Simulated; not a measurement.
Rn6+, 80 electrons, occupied as [Hg]. Method: scalar-relativistic Kohn-Sham, PBEsol, spin-unpolarised, spherical densities, point nucleus; computed with a radial shooting solver on a logarithmic mesh with Libxc functionals.

Radial electron density D(r) = 4 pi r^2 rho(r):

```
   r/bohr * D(r) (the largest magnitude, 165, reaches the edge; | marks zero)
 0.001077 |     *
 0.001254 |      *
 0.001472 |        *
 0.001713 |          *
 0.001995 |            *
 0.002322 |              *
 0.002725 |                 *
 0.003172 |                     *
 0.003693 |                        *
 0.004334 |                            *
 0.005045 |                               *
 0.005873 |                                  *
 0.006837 |                                     *
 0.008024 |                                       *
 0.009341 |                                        *
  0.01087 |                                       *
  0.01266 |                                      *
  0.01486 |                                     *
   0.0173 |                                   *
  0.02013 |                                   *
  0.02344 |                                     *
  0.02751 |                                        *
  0.03202 |                                              *
  0.03728 |                                                   *
  0.04375 |                                                      *
  0.05093 |                                                      *
  0.05929 |                                                  *
  0.06902 |                                             *
    0.081 |                                          *
  0.09429 |                                            *
   0.1098 |                                                 *
   0.1278 |                                                   *
     0.15 |                                                *
   0.1746 |                                        *
   0.2032 |                                *
   0.2385 |                              *
   0.2777 |                                 *
   0.3232 |                                   *
   0.3763 |                                 *
   0.4416 |                        *
   0.5141 |                *
   0.5985 |            *
   0.6967 |          *
   0.8176 |         *
   0.9519 |       *
    1.108 |     *
     1.29 |   *
    1.514 | *
    1.762 |*
    2.052 |*
    2.408 *
    2.803 *
    3.263 *
    3.799 *
    4.458 *
```

D(r) has 4 maxima, at r = 0.00972, 0.0466, 0.130, 0.326 bohr, and minima at 0.0192, 0.0823, 0.233 bohr, inside which lie 1.86, 10.90, 30.13 electrons.

The run behind this took 0.18 s (wall time) on one thread (processor not recorded).
